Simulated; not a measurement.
Reactions of AlH₆NOSi (`[OH][AlH][NH][SiH3]`).

Computed with an electronic-structure code on PBE0-D4/def2-TZVP structures; ΔE is electronic, products minus reactants. CBS: MP2 limit from def2 TZ/QZ plus the TZ coupled-cluster correction, frozen cores. This one scheme is used for every species, atoms too. Functionals use def2-TZVPP. Open shells (•) are unrestricted, without spin–orbit coupling. Spin–orbit coupling would lower the free atoms: a little for Al, O, Si. Elements past krypton have def2 core potentials. For Se, Sn outer-core shells are correlated without core-valence functions, so the limit isn't a true one: a few kJ/mol of doubt a bond, and 10 to 20 or more in all where bonds break to atoms. Scalar relativity is left out up to krypton. One conformer a species, not always the lowest. Close contacts that the SMILES don't draw, and that count in the energies: Se···Al 2.72 Å in `[OH][AlH][CH2][SeH]`.

| reaction | HF/CBS(def2) (kJ/mol) | ωB97X-V (kJ/mol) |
| --- | --- | --- |
| `[OH][AlH][NH][SiH3]` → Al• + 6 H• + N• + O• + Si• | 2412 | 3343 |
| `[OH][AlH][NH][SiH3]` + `[OH][Al]([Cl])[Cl]` → `[SiH3][O][Al]([Cl])[Cl]` + `[NH2][AlH][OH]` | -72 | -54 |
| `[OH][AlH][NH][SiH3]` + `[OH][Al]([F])[F]` → `[F][Al]([F])[O][SiH3]` + `[NH2][AlH][OH]` | -73 | -54 |
| `[OH][AlH][NH][SiH3]` → `[NH2][AlH][SiH2]O` | 126 | 112 |
| `[OH][AlH][NH][SiH3]` → `[NH2][AlH][OH]` + `[SiH2]` | 280 | 298 |
| `[OH][AlH][NH][SiH3]` + `C[O][Al]([SH])[SH]` → `[SiH3][O][Al]([SH])[SH]` + `C[NH][AlH][OH]` | -76 | -67 |
| `[OH][AlH][NH][SiH3]` + `C=CF` → `[OH][AlH]/[CH]=C/F` + `N[SiH3]` | 84 | 77 |
| `[OH][AlH][NH][SiH3]` + `[SiH3]C[SeH]` → `[OH][AlH][CH2][SeH]` + `[SiH3]N[SiH3]` | 38 | 34 |
| `[OH][AlH][NH][SiH3]` + HCl → `[OH][AlH][Cl]` + `N[SiH3]` | -76 | -68 |
| `[OH][AlH][NH][SiH3]` + `[OH][SnH]([Cl])[SiH2]F` → `F[SiH2][AlH][NH][SiH3]` + `[OH][SnH]([OH])[Cl]` | 138 | 128 |

Task: Give the CCSD(T)/CBS values in the same order. (Estimate.)

Result: The calculation gave: 3342, -55, -54, 116, 288, -71, 80, 33, -65, 132 kJ/mol.

Largest T1 diagnostic: 0.018, for Al•.

Wall times of runs on species here (2 to 12 atoms): PBE0-D4/def2-TZVPP single point (22 runs), 0.2 to 5 s each on 2 to 4 threads; wB97X-V/def2-TZVPP single point (22 runs), 0.6 to 14 s each on 2 to 4 threads; CCSD(T)/def2-TZVPP single point (22 runs), 0.25 s to 4.5 min each on 2 to 4 threads, plus one NVIDIA H100 GPU for 4 of the runs; PBE0-D4/def2-TZVP vibrational analysis (19 runs), 0.9 s to 2.8 min each on 2 to 4 threads, plus one NVIDIA H100 GPU for one of the runs. They ran on various AMD EPYC, Arm Neoverse and Intel Xeon processors (where recorded). Some hosts and some GPUs were shared, and the program was a development build.
